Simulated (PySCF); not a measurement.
Computed properties of C2H10N2OSi, SMILES C[C@@H](N)[Si@H](N)O

C2H10N2OSi, SMILES C[C@@H](N)[Si@H](N)O. Coordinates come from a r2SCAN-D4/def2-SVP optimisation. The structure was generated by enumeration; whether it is a known compound was not checked. One conformer was computed; it need not be the lowest. All values are computed for the isolated molecule unless a solvent is named; none is compared with measurement here.

**Structure.** All 42 harmonic modes at r2SCAN-D4/def2-SVP (PySCF) are real, so it is a minimum. With heavy atoms numbered as in [CH3:1][C@@H:2]([NH2:3])[Si@H:4]([NH2:5])[OH:6], the shortest bond between them is C2–N3 at 1.479 Å and the longest C2–Si4 at 1.913 Å.

**Vibrations.** The strongest infrared lines (harmonic, unscaled, degenerate partners summed) lie at 1068 cm⁻¹ (295 km/mol, H 82 %), 3582 cm⁻¹ (229 km/mol, H 94 %), 948 cm⁻¹ (210 km/mol, H 64 %, Si 19 %). The softest mode is at 51 cm⁻¹ and the zero-point energy is 83.1 kcal/mol.

**Electronic structure.** PBE0/def2-TZVP (PySCF) places the frontier levels at -7.23 and 0.42 eV, a gap of 7.65 eV, and gives a dipole moment of 2.73 D and a mean polarisability of 68.7 bohr³. PBE/def2-TZVP (PySCF) at the same geometry gives -5.81 and -0.41 eV, so its gap is 2.25 eV narrower. An orbital gap is neither the optical nor the fundamental gap.

**Excitations.** TDA-M06-2X/def2-SVPD (PySCF) has S1 at 6.43 eV (193 nm, f = 0.010, weak); the most intense of the 6 singlets computed lies at 6.82 eV (f = 0.07). T1 (TDA) is at 6.23 eV, 0.20 eV under S1. TDA-PBE/def2-SVPD (PySCF) puts S1 at 5.37 eV. No vertical singlet excitation falls in the visible range (under 3.1 eV).

**NMR.** GIAO shifts at KT2/pcSseg-1 (PySCF) (non-relativistic, atoms alike by connectivity averaged): ¹³C from 26.8 to 43.7 ppm against TMS; ¹H from 0.7 to 5.1 ppm against TMS; ²⁹Si at -19.5 ppm against TMS.
